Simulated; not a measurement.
The gradient vanishes at this geometry of C2H10Ge2 (drawn as [CH3][GeH2][CH2][GeH3]).

```xyz
14

C     -0.1784    -1.0737     2.1115
Ge     0.8109    -0.0202     0.7955
C      0.1403    -0.3757    -1.0188
Ge    -0.5855     1.2004    -1.9175
H      0.1848    -0.8674     3.1191
H     -0.0588    -2.1394     1.9100
H     -1.2408    -0.8280     2.0692
H      2.3137    -0.3641     0.8665
H      0.6592     1.4822     1.1244
H     -0.6421    -1.1362    -0.9614
H      0.9481    -0.7848    -1.6285
H      0.5059     2.2771    -2.0548
H     -1.7476     1.7836    -1.0922
H     -1.1095     0.8462    -3.3231
```
Charge 0, spin multiplicity 1.

Question: A frequency calculation with PBE0/def2-TZVP, restricted follows. What does it show?

Answer: First-order saddle, 42i cm⁻¹. Vibrational wavenumbers (cm⁻¹): 42i, 110, 116, 144, 174, 417, 463, 471, 580, 605, 639, 687, 713, 762, 836, 856, 862, 882, 886, 891, 1019, 1058, 1264, 1404, 1456, 1458, 2115, 2125, 2136, 2144, 2149, 3061, 3080, 3140, 3151, 3154. The lowest imaginary mode moves mainly H7, H10, H6, H11, H5. Stepping along it and relaxing lowers the energy by 0.78 kcal/mol: the bonds are kept (that point against this one: another conformation, C–Ge–C–Ge torsions 180° against 119°), and the point group is then Cs (minimum).
